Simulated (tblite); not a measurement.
C2H6BO2, charge +1, singlet, geometry from GFN2-xTB (a state made from the parent by changing its charge); GFN1-xTB (tblite).

tblite was given this input:
```
$ tblite run mol.xyz --method gfn1 --charge 1 --spin 0 --guess eeq --json tblite.json --no-restart

# file mol.xyz
11

C      2.57107882     0.39812957     0.27643580
O      1.18896091     0.12638107     0.27170572
B      0.00093507    -0.00662441     0.00002942
O     -1.17715504    -0.21001889    -0.27133430
C     -2.58048468    -0.33149444    -0.27673172
H      2.72426115     1.46650936     0.43936468
H      3.02888197    -0.17135893     1.08740417
H      3.00306109     0.09881213    -0.67998314
H     -2.91391717    -0.73034551     0.68278765
H     -3.02319774     0.65128439    -0.44876934
H     -2.86177643    -1.01248767    -1.08214696
```

Q: What does tblite print? Leave out banner, timings and long lists.

A: 
```
xTB calculator
 | screened Coulomb repulsion
 | Coulomb electrostatics
 |  * isotropic Klopman-Ohno-Mataga-Nishimoto electrostatics
 |  * onsite third-order electrostatics
 | DFT-D3(BJ) dispersion correction

halogen bonding energy    0.0000000000000E+00 Eh
repulsion energy          2.2224268317936E-01 Eh
dispersion energy        -2.4638617015279E-03 Eh
number of electrons       2.8000000000000E+01 e
integral cutoff           2.1261634374110E+01 bohr

------------------------------------------------------------
  cycle        total energy    energy error   density error
------------------------------------------------------------
      1     -17.75322767972  -1.7973007E+01   5.6377876E-01
      2     -17.87971719124  -1.2648951E-01   3.2505400E-01
      3     -17.88200697209  -2.2897809E-03   1.0886555E-01
      4     -17.88208405854  -7.7086446E-05   8.7870695E-03
      5     -17.88218022552  -9.6166978E-05   1.3656727E-03
      6     -17.88218403070  -3.8051808E-06   5.6062841E-04
      7     -17.88218485370  -8.2300556E-07   8.6906093E-05
      8     -17.88218487378  -2.0075671E-08   5.3801622E-06
------------------------------------------------------------

electronic energy        -1.8101963695257E+01 Eh
total energy             -1.7882184873780E+01 Eh

Post processing:
 | Mayer-Wiberg bond orders

[Info] JSON dump of results written to 'tblite.json'
```
